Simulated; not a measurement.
## Molecular dynamics of C2H5NOSi

Input file:

```yaml
crystal:
  periodic: [false, false, false]
  atoms:
    - { symbol: O, position_ang: [-0.293767, 1.446038, -1.709812] }
    - { symbol: C, position_ang: [-0.097919, 0.454823, -0.726949] }
    - { symbol: C, position_ang: [0.447878, -0.802495, -0.822115] }
    - { symbol: Si, position_ang: [0.188016, -1.021797, 0.982949] }
    - { symbol: "N", position_ang: [-0.632448, 0.624006, 0.672773] }
    - { symbol: H, position_ang: [-0.861108, 2.140187, -1.187387] }
    - { symbol: H, position_ang: [0.776245, -1.351841, -1.709333] }
    - { symbol: H, position_ang: [-0.71973, -2.04235, 1.499465] }
    - { symbol: H, position_ang: [1.343926, -0.915629, 1.872354] }
    - { symbol: H, position_ang: [-0.068094, 1.417757, 1.130955] }
magnetization:
  spin_polarized: true
basis:
  gaussian: { orbitals: STO-3G }
hamiltonian:
  xc: pbe
md:
  timestep: 0.5
  n_steps: 100
  ensemble: nve
  temperature: 700.0
  initial_velocities: maxwell_boltzmann
  seed: 610999
  masses: [{ species: H, mass: 10.0 }]
```

Command:

```bash
$ dft run input.yaml --threads 1 --pin off --max-ram 2048MiB --backend cpu --events-out ev --progress --plain --runs-dir out
```

It starts from a relaxed structure.

Output, in part (one step line in 4, the closing report, with atoms numbered from 0):

```
md step     0: t =     0.00 fs  T =   700.0 K  F+E_penalty+E_count = -13392.68508195 eV  E_kin = 0.723856 eV  conserved = -13391.96122595 eV  (25 SCF iters)
md step     4: t =     2.00 fs  T =   627.4 K  F+E_penalty+E_count = -13392.60971292 eV  E_kin = 0.648815 eV  conserved = -13391.96089759 eV  (30 SCF iters)
md step     8: t =     4.00 fs  T =   479.2 K  F+E_penalty+E_count = -13392.45593072 eV  E_kin = 0.495575 eV  conserved = -13391.96035614 eV  (24 SCF iters)
md step    12: t =     6.00 fs  T =   376.0 K  F+E_penalty+E_count = -13392.34904067 eV  E_kin = 0.388865 eV  conserved = -13391.96017548 eV  (25 SCF iters)
md step    16: t =     8.00 fs  T =   361.2 K  F+E_penalty+E_count = -13392.33390512 eV  E_kin = 0.373476 eV  conserved = -13391.96042953 eV  (24 SCF iters)
md step    20: t =    10.00 fs  T =   381.2 K  F+E_penalty+E_count = -13392.35489212 eV  E_kin = 0.394173 eV  conserved = -13391.96071954 eV  (25 SCF iters)
md step    24: t =    12.00 fs  T =   372.2 K  F+E_penalty+E_count = -13392.34565690 eV  E_kin = 0.384931 eV  conserved = -13391.96072619 eV  (26 SCF iters)
md step    28: t =    14.00 fs  T =   331.6 K  F+E_penalty+E_count = -13392.30340972 eV  E_kin = 0.342864 eV  conserved = -13391.96054529 eV  (25 SCF iters)
md step    32: t =    16.00 fs  T =   299.6 K  F+E_penalty+E_count = -13392.27020704 eV  E_kin = 0.309790 eV  conserved = -13391.96041739 eV  (25 SCF iters)
md step    36: t =    18.00 fs  T =   305.2 K  F+E_penalty+E_count = -13392.27606751 eV  E_kin = 0.315598 eV  conserved = -13391.96046901 eV  (25 SCF iters)
md step    40: t =    20.00 fs  T =   334.9 K  F+E_penalty+E_count = -13392.30697954 eV  E_kin = 0.346306 eV  conserved = -13391.96067402 eV  (25 SCF iters)
md step    44: t =    22.00 fs  T =   342.0 K  F+E_penalty+E_count = -13392.31442685 eV  E_kin = 0.353623 eV  conserved = -13391.96080405 eV  (25 SCF iters)
md step    48: t =    24.00 fs  T =   296.9 K  F+E_penalty+E_count = -13392.26770475 eV  E_kin = 0.307023 eV  conserved = -13391.96068186 eV  (25 SCF iters)
md step    52: t =    26.00 fs  T =   225.1 K  F+E_penalty+E_count = -13392.19323682 eV  E_kin = 0.232806 eV  conserved = -13391.96043103 eV  (25 SCF iters)
md step    56: t =    28.00 fs  T =   181.8 K  F+E_penalty+E_count = -13392.14829345 eV  E_kin = 0.187997 eV  conserved = -13391.96029653 eV  (25 SCF iters)
md step    60: t =    30.00 fs  T =   198.8 K  F+E_penalty+E_count = -13392.16589515 eV  E_kin = 0.205543 eV  conserved = -13391.96035254 eV  (25 SCF iters)
md step    64: t =    32.00 fs  T =   263.9 K  F+E_penalty+E_count = -13392.23342943 eV  E_kin = 0.272883 eV  conserved = -13391.96054616 eV  (27 SCF iters)
md step    68: t =    34.00 fs  T =   331.1 K  F+E_penalty+E_count = -13392.30320461 eV  E_kin = 0.342413 eV  conserved = -13391.96079132 eV  (25 SCF iters)
md step    72: t =    36.00 fs  T =   346.5 K  F+E_penalty+E_count = -13392.31914706 eV  E_kin = 0.358303 eV  conserved = -13391.96084407 eV  (25 SCF iters)
md step    76: t =    38.00 fs  T =   303.2 K  F+E_penalty+E_count = -13392.27404686 eV  E_kin = 0.313485 eV  conserved = -13391.96056144 eV  (25 SCF iters)
md step    80: t =    40.00 fs  T =   264.8 K  F+E_penalty+E_count = -13392.23413268 eV  E_kin = 0.273822 eV  conserved = -13391.96031113 eV  (25 SCF iters)
md step    84: t =    42.00 fs  T =   286.4 K  F+E_penalty+E_count = -13392.25657160 eV  E_kin = 0.296129 eV  conserved = -13391.96044242 eV  (23 SCF iters)
md step    88: t =    44.00 fs  T =   340.9 K  F+E_penalty+E_count = -13392.31322587 eV  E_kin = 0.352500 eV  conserved = -13391.96072573 eV  (24 SCF iters)
md step    92: t =    46.00 fs  T =   365.2 K  F+E_penalty+E_count = -13392.33841672 eV  E_kin = 0.377631 eV  conserved = -13391.96078559 eV  (26 SCF iters)
md step    96: t =    48.00 fs  T =   342.8 K  F+E_penalty+E_count = -13392.31504046 eV  E_kin = 0.354455 eV  conserved = -13391.96058595 eV  (25 SCF iters)
md step   100: t =    50.00 fs  T =   315.8 K  F+E_penalty+E_count = -13392.28698055 eV  E_kin = 0.326612 eV  conserved = -13391.96036819 eV  (28 SCF iters)
Total energy: -13392.28700250 eV, -492.1574697239 hartree
Atom 0 at    -0.237751     1.386848    -1.722617 Å, force    -0.939758     2.327150     0.302826 eV/Å
Atom 1 at    -0.152384     0.463616    -0.700070 Å, force    -0.183031    -0.574319     0.169731 eV/Å
Atom 2 at     0.322377    -0.798478    -0.845482 Å, force     2.017479    -2.026879    -1.559208 eV/Å
Atom 3 at     0.121206    -1.003656     0.956426 Å, force     1.163935    -1.916178     1.228942 eV/Å
Atom 4 at    -0.712189     0.585922     0.725608 Å, force    -0.043367     1.751123    -0.377921 eV/Å
Atom 5 at    -0.748765     2.181494    -1.234047 Å, force     0.508605    -0.623581    -0.730221 eV/Å
Atom 6 at     0.944425    -1.245636    -1.728344 Å, force    -1.654956     0.826226     1.719590 eV/Å
Atom 7 at    -0.623013    -2.053110     1.682156 Å, force    -0.080807     0.272347    -0.468394 eV/Å
Atom 8 at     1.384683    -0.879676     1.709032 Å, force    -0.256691     0.127237    -0.104391 eV/Å
Atom 9 at    -0.060225     1.326758     1.194010 Å, force    -0.531408    -0.163127    -0.180954 eV/Å
Dipole moment:     0.148669     0.224771     0.193284 e Å
```

All steps were run. The conserved energy stayed within 0.11 meV per atom of its start (net change 0.086 meV per atom), so the integration is sound. A run of 0.05 ps of so small a system gives no equilibrium averages. Limits of this set-up: minimal basis.

The same pairs are bonded in the first frame and the last. Pairs count as bonded within 1.25 times the sum of covalent radii (0.12 Å more for H–H).

Last frame:

```xyz
10
Properties=species:S:1:pos:R:3
O -0.238 1.387 -1.723
C -0.152 0.464 -0.700
C 0.322 -0.798 -0.846
Si 0.121 -1.004 0.956
N -0.712 0.586 0.726
H -0.749 2.182 -1.234
H 0.944 -1.246 -1.728
H -0.623 -2.053 1.682
H 1.385 -0.880 1.709
H -0.060 1.327 1.194
```

Time of the run: 7.3 min on 1 thread of Arm Neoverse N1, on a shared host, peak memory 0.11 GiB.
